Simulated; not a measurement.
The numbers below are computed, except where a source is named.
All-electron atom: Rf3+ in [Rn] 5f14 7p1 (not the ground configuration). Code: a radial shooting solver on a logarithmic mesh with Libxc functionals. Model: scalar-relativistic Kohn-Sham, LDA (Slater exchange, Perdew-Wang correlation), spin-polarised, spherical densities, point nucleus; open shells are filled with parallel spins first (spin-orbit coupling, left out, can overturn this in heavy ions).

Unscreened Slater integrals over Kohn-Sham orbitals (eV). They are taken over the spin-up orbitals.

\begin{tabular}{lr}
integral & value \\ \hline
F0(7p,7p) & 7.1759 \\
F2(7p,7p) & 4.0021 \\
F0(7p,5f) & 9.2464 \\
F2(7p,5f) & 1.6571 \\
G2(7p,5f) & 0.44700 \\
G4(7p,5f) & 0.40254 \\
F0(7p,6p) & 8.8799 \\
F2(7p,6p) & 2.4718 \\
G0(7p,6p) & 0.45728 \\
G2(7p,6p) & 0.64802 \\
F0(7p,6s) & 9.1047 \\
G1(7p,6s) & 0.86301 \\
F0(5f,5f) & 26.486 \\
F2(5f,5f) & 13.216 \\
F4(5f,5f) & 8.6751 \\
F6(5f,5f) & 6.3900 \\
F0(5f,6p) & 19.764 \\
F2(5f,6p) & 8.3090 \\
G2(5f,6p) & 4.8665 \\
G4(5f,6p) & 3.6794 \\
F0(5f,6s) & 23.295 \\
G3(5f,6s) & 6.8488 \\
F0(6p,6p) & 17.113 \\
F2(6p,6p) & 9.3848 \\
F0(6p,6s) & 18.847 \\
G1(6p,6s) & 11.287 \\
F0(6s,6s) & 21.563 \\
\end{tabular}

Derived for the open shells (J is the average intra-shell exchange parameter used in DFT+U). 7p: J = F2/5 = 0.8004 eV.

The run behind this needed 0.33 s on one thread (processor not recorded).
